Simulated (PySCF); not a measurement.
## [Ce(NC)2]+ at several levels of theory

Computed with PySCF 2.14.0 (density fitting, no spin-orbit coupling) at the geometry relaxed with PBE0:

```xyz
5
[Ce(NC)2]+ (singlet in the valence; each metal's 4f electrons, 1 of them, lie in its core potential, out of spins and levels)
Ce    0.0000    0.0000   -0.6373
N     1.8160    0.0000    0.6195
C     2.7719    0.0000    1.3406
N    -1.8160    0.0000    0.6195
C    -2.7719    0.0000    1.3406
```

| level | basis | state | HOMO (eV) | gap (eV) | charge on Ce1 (e) | population of f-type functions on Ce1 (polarisation alone where 4f lies in the core) | dipole about the centre of mass (D) | largest force component (eV/Å) |
| --- | --- | --- | --- | --- | --- | --- | --- | --- |
| PBE0 | Ce lcecp-1-SVP with ECP47, N def2-SVP, C def2-SVP | singlet | -12.58 | 4.66 | 1.68 | 0.06 | 8.21 | 0.00 |
| wB97X | the same | singlet | -15.09 | 9.33 | 1.71 | 0.06 | 8.66 | 0.37 |
| CAM-B3LYP | the same | singlet | -14.05 | 6.90 | 1.66 | 0.06 | 8.45 | 0.51 |

In the lcecp rows the 4f levels are missing from HOMO and gap, and the state counts the valence alone.

Charges are Mulliken's, which hang on the basis. The relaxation used the grid (50, 194), these runs (75, 302) or, all-electron (x2c bases, spin-free X2C Hamiltonian), (99, 590).

What does PBE0 with Ce lcecp-1-TZVP with ECP47, N def2-TZVP, C def2-TZVP give here?

state singlet, HOMO (eV) -12.68, gap (eV) 4.83, charge on Ce1 (e) 1.89, population of f-type functions on Ce1 (polarisation alone where 4f lies in the core) 0.07, dipole about the centre of mass (D) 8.23, largest force component (eV/Å) 0.69. Time: 10 s on 2 threads of Arm Neoverse V1 (shared host), from free ions and atoms.

In the first row's basis the gap widens with exact exchange: 4.7 eV for PBE0 (a fixed share); 6.9 to 9.3 eV for CAM-B3LYP, wB97X (rising or full at long range).

An lcecp potential fixes the number of 4f electrons, so in runs with it no electron can move into or out of that shell.
